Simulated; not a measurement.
Species: B3+. Configuration: 1s1 2p1 (not the ground configuration). Method: scalar-relativistic Kohn-Sham, OLYP, spin-unpolarised, spherical densities, finite nucleus; Fermi nuclear charge, rms radius 2.406 fm; computed with a radial shooting solver on a logarithmic mesh with Libxc functionals.

Normalised radial functions P(r) = r R(r), r in bohr:

```
   r/bohr * 1s, o 2s, + 2p (the largest magnitude, 1.61, reaches the edge; | marks zero, & curves that meet)
  0.01219                             +o  *
  0.01639                             + o   *
  0.02204                             + o    *
  0.02939                             +  o     *
  0.03951                             +   o       *
  0.05312                             +   o          *
  0.07085                             |+   o            *
  0.09526                             |+    o               *
   0.1271                             | +    o                 *
   0.1708                             |  +   o                   *
   0.2297                             |   + o                    *
   0.3063                             |   o +                  *
   0.4118                             o        +          *
   0.5493                        o    |          + *
   0.7385                  o          |      *      +
   0.9929               o             |  *           +
    1.324              o              |*           +
     1.78                  o          *         +
    2.394                       o     *    +
    3.193                           o * +
    4.293                             &
```

1s: eigenvalue -274.47 eV, 0 radial nodes, <r> = 0.307 bohr, 90 % of the charge inside 0.547 bohr. 2s (empty): eigenvalue -51.090 eV, 1 radial node at r = 0.417 bohr, <r> = 1.39 bohr, 90 % of the charge inside 2.14 bohr. 2p: eigenvalue -46.302 eV, 0 radial nodes, <r> = 1.24 bohr, 90 % of the charge inside 2.01 bohr.

The run behind this took 0.03 s on one thread of Arm Neoverse V2. The host was shared, so the time is rough.
